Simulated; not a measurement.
Reactions of `O=C[SiH2][SiH3]`.

Isolated molecules relaxed with PBE0-D4/def2-TZVP; ΔE leaves out vibrations. CBS: MP2 limit from def2 TZ/QZ plus the TZ coupled-cluster correction, frozen cores. This one scheme is used for every species. Functionals use def2-TZVPP. def2 core potentials past Kr. For Br, Ga, Te outer-core shells are correlated without core-valence functions, which leaves a few kJ/mol of doubt a bond. Scalar relativity is left out up to krypton. One conformer a species, not always the lowest. Close contacts that the SMILES don't draw, and that count in the energies: H···Si 1.63 Å in `O[SiH]1C[SiH2]1`.

```json
{"reaction": "`O=C[SiH2][SiH3]` + `CO[SiH](O)Br` → `O=C[SiH2]Br` + `CO[SiH](O)[SiH3]`", "PBE0-D4 (kcal/mol)": "7.4", "CCSD(T)/CBS(def2) (kcal/mol)": "7.0"}
{"reaction": "`O=C[SiH2][SiH3]` + `N=C[CH2][GaH][NH2]` → `[NH2][GaH][SiH2]C=O` + `N=CC[SiH3]`", "PBE0-D4 (kcal/mol)": "-4.8", "CCSD(T)/CBS(def2) (kcal/mol)": "-4.5"}
{"reaction": "`O=C[SiH2][SiH3]` + `CN[SiH2][SiH2]N` → `N[SiH2][SiH2][SiH3]` + `CN[SiH2]C=O`", "PBE0-D4 (kcal/mol)": "-4.3", "CCSD(T)/CBS(def2) (kcal/mol)": "-4.9"}
{"reaction": "`O=C[SiH2][SiH3]` + `OB(Cl)CCl` → `O=C[SiH]([SiH3])Cl` + `OBCCl`", "PBE0-D4 (kcal/mol)": "-0.8", "CCSD(T)/CBS(def2) (kcal/mol)": "-1.9"}
{"reaction": "`O=C[SiH2][SiH3]` + `BN` → `BN[SiH2][SiH3]` + `C=O`", "PBE0-D4 (kcal/mol)": "-10.3", "CCSD(T)/CBS(def2) (kcal/mol)": "-12.4"}
{"reaction": "`O=C[SiH2][SiH3]` → `C1O[SiH2][SiH2]1`", "PBE0-D4 (kcal/mol)": "-22.6", "CCSD(T)/CBS(def2) (kcal/mol)": "-22.3"}
{"reaction": "`O=C[SiH2][SiH3]` + `FCO[SiH3]` → `O=C[SiH2]O[SiH3]` + `FC[SiH3]`", "PBE0-D4 (kcal/mol)": "-27.8", "CCSD(T)/CBS(def2) (kcal/mol)": "-33.1"}
{"reaction": "`O=C[SiH2][SiH3]` + `O[SiH2]F` → `F[SiH2]O[SiH2][SiH3]` + `C=O`", "PBE0-D4 (kcal/mol)": "-24.9", "CCSD(T)/CBS(def2) (kcal/mol)": "-27.4"}
{"reaction": "`O=C[SiH2][SiH3]` → `O[SiH]1C[SiH2]1`", "PBE0-D4 (kcal/mol)": "-25.9", "CCSD(T)/CBS(def2) (kcal/mol)": "-25.8"}
{"reaction": "`O=C[SiH2][SiH3]` + `[SiH3][TeH]` → `O=C[Te][SiH3]` + `[SiH3][SiH3]`", "PBE0-D4 (kcal/mol)": "-5.6", "CCSD(T)/CBS(def2) (kcal/mol)": "-4.8"}
```

Largest T1 diagnostic: 0.016, for `O=C[Te][SiH3]`.

Wall times of runs on species here (4 to 15 atoms): PBE0-D4/def2-TZVPP single point (26 runs), 0.35 to 12 s each on 2 to 4 threads, plus one NVIDIA H100 GPU for one of the runs; PBE0-D4/def2-TZVP relaxation (26 runs), 3.3 s to 2.9 min each on 2 to 4 threads, plus one NVIDIA H100 GPU for 2 of the runs; CCSD(T)/def2-TZVPP single point (26 runs), 1 s to 5.9 min each on 2 to 4 threads, plus one NVIDIA H100 GPU for 2 of the runs; PBE0-D4/def2-TZVP vibrational analysis (16 runs), 4 s to 4.1 min each on 2 to 4 threads. They ran on various AMD EPYC, Arm Neoverse and Intel Xeon processors (where recorded). Some hosts and some GPUs were shared with other jobs. The program was a development build.
